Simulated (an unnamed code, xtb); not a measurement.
## Group exchange: C3H7N + SiH3(OH) → C3H8Si + H3NO

Species: C3H7N (allylamine) `C=CCN`, singlet; SiH3(OH) (silanol), singlet; C3H8Si `C=CC[SiH3]`, singlet; H3NO (hydroxylamine) `NO`, singlet. The partners trade NH2 for SiH3: C–NH2 and O–SiH3 bonds give way to C–SiH3 and O–NH2.

Shapes, held fixed at every level: PBE0-D4/def2-TZVP. Flexible molecules stand in one conformer, not always the lowest. Programs: unnamed code, xtb 6.7.1. Electronic energies: no zero-point or thermal term.

```csv
level,kind,ΔE (kJ/mol),less CCSD(T)/CBS estimate
GFN2-xTB,semi-empirical,+289.1,+39.8
HF/def2-TZVPP,Hartree–Fock,+271.2,+21.9
PBE0-D4/def2-TZVPP,global hybrid,+232.9,-16.4
wB97M-V/def2-TZVPP,range-separated hybrid,+240.6,-8.7
MP2/def2-TZVPP,perturbation theory,+258.6,+9.3
CCSD(T)/def2-TZVPP,coupled cluster or CI,+245.9,-3.4
CCSD/def2-TZVPP,coupled cluster or CI,+250.0,+0.7
CCSD(T)/CBS estimate,coupled cluster or CI,+249.3,0.0
```

The highest level, CCSD(T)/CBS estimate, gives ΔE = +249.3 kJ/mol; the levels span +232.9 to +289.1. The column of differences is taken from that level and isn't an error. No measured value is set beside it here. The CBS estimate extrapolates MP2 from def2-TZVPP and def2-QZVPP and adds CCSD(T) − MP2 in the triple-zeta set, cores frozen.

Hardware: 1 to 2 threads of various AMD EPYC and Arm Neoverse processors (where recorded). The unnamed code was a development build.
